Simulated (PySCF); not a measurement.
Compound: C8H10F2.
Atom-mapped SMILES: `[F:1][C@@H:2]1[CH2:3][CH:4]=[C:5]1[C@H:6]([F:7])[CH:8]1[CH2:9][CH2:10]1`

Cartesian coordinates in Å at the GFN2-xTB level; atoms count from 1:
```xyz
20
C8H10F2 angstrom
F     -1.0300    1.8669    1.0147
C     -1.7162    1.0473    0.1533
C     -2.7335    0.0878    0.8194
C     -1.9129   -1.0146    0.2047
C     -0.9955   -0.1955   -0.3135
C      0.2743   -0.3484   -1.0784
F      0.1417   -1.3896   -1.9891
C      1.4347   -0.6456   -0.1530
C      2.0238    0.4674    0.6590
C      2.8046   -0.1250   -0.4717
H     -2.1176    1.6890   -0.6367
H     -3.7622    0.1813    0.4762
H     -2.7010    0.1251    1.9062
H     -2.0583   -2.0774    0.1804
H      0.4703    0.5523   -1.6756
H      1.3532   -1.6239    0.3040
H      2.3303    0.2493    1.6701
H      1.6086    1.4559    0.5391
H      2.9289    0.4611   -1.3697
H      3.6516   -0.7527   -0.2423
```

NICS is the negative of the GIAO shielding at a point without a nucleus: at the ring centre (0) and 1 Å above and below it (1); zz is the component along the ring normal. Level: GIAO PBE0/pcSseg-1 (PySCF, non-relativistic, gas phase) on the GFN2-xTB geometry, one conformer.

Ring bond lengths (Å), with Mayer bond orders in brackets: C2–C3 1.549 (1.03), C3–C4 1.505 (1.05), C4–C5 1.335 (1.75), C5–C2 1.511 (1.00); C8–C9 1.498 (0.93), C9–C10 1.496 (0.98), C10–C8 1.500 (0.95).

Task: What do the NICS probes read (ppm)?

Result: 
| ring | type | NICS(0) | NICS(1), two faces | NICS(1)zz, two faces | rms pucker (Å) | centre to ring atoms, mean (Å) |
| --- | --- | --- | --- | --- | --- | --- |
| C2–C3–C4–C5 | 4-membered carbocycle; formal bonds 1 double, 3 single | -0.2 | -1.1 / -4.3 | 4.2 / -2.0 | 0.02 | 1.04 |
| C8–C9–C10 | 3-membered carbocycle; formal bonds all single | -43.0 | -8.6 / -8.7 | -23.4 / -21.3 | 0.00 | 0.86 |

Task: What do they say, and how far can they be read as aromaticity?

Result: 
- C2–C3–C4–C5: mean NICS(1)zz 1.1 ppm, near zero. C2, C3 have four or more neighbours, and the NICS criterion for π rings isn't applied. The two faces differ by 6.2 ppm, so no symmetry operation interchanges them.
- C8–C9–C10: mean NICS(1)zz -22.4 ppm, shielded. C8, C9, C10 have four or more neighbours, so the value isn't read as a sign of a π ring current. NICS(0) lies 34 ppm below the mean NICS(1).

The PBE0/pcSseg-1 NMR shielding run behind this (20 atoms in its input) needed 83 s of wall time on one thread of Arm Neoverse N1, with a peak memory of 0.96 GiB. The host was shared with other jobs, which can slow a run.
